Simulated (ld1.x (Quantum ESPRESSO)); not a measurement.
rhenium: TM pseudisation with PBE, scalar-relativistic reference atom.

ld1.x (Quantum ESPRESSO) 7.5 input, shortened:

```
&input
   title='Re', zed=75., rel=1, dft='PBE', iswitch=3,
   config='[Xe] 4f14 5d5.5 6s1.5 6p0'
 /
 &inputp
   pseudotype=2, tm=.true., lloc=-2, rcloc=0.45,
   nlcc=.true., new_core_ps=.true.
 /
4
5S  1  0   2.00   0.00  0.50  0.50  0.0
5P  2  1   6.00   0.00  1.70  1.70  0.0
5D  3  2   5.50   0.00  2.25  2.25  0.0
4F  4  3  14.00   0.00  0.55  0.55  0.0
 &test
   configts(1)='4f14 5s2 5p6 5d5.5 6s1.5 6p0'
 /
```

Occupied shells without a wave of their own: 6s. They enter only through the test configuration that unscreens the potential, and ld1.x also counts them in the model core charge.

(1) Does the generator finish with these settings?

Results:

(1) No. ld1.x (Quantum ESPRESSO) 7.5 stopped with "run_pseudo: Errors in PS-KS equation": the pseudo-atom solver did not find the valence states with the expected number of nodes, which is the usual sign of a ghost state. The 5s radius of 0.50 bohr lies inside the outermost node of the all-electron wave at 0.52 bohr. Before that it printed "Warning: n=1, l=0 expected 0 nodes, found 3".

The calculation behind this lasted 1.5 s of wall time on one thread (processor not recorded).
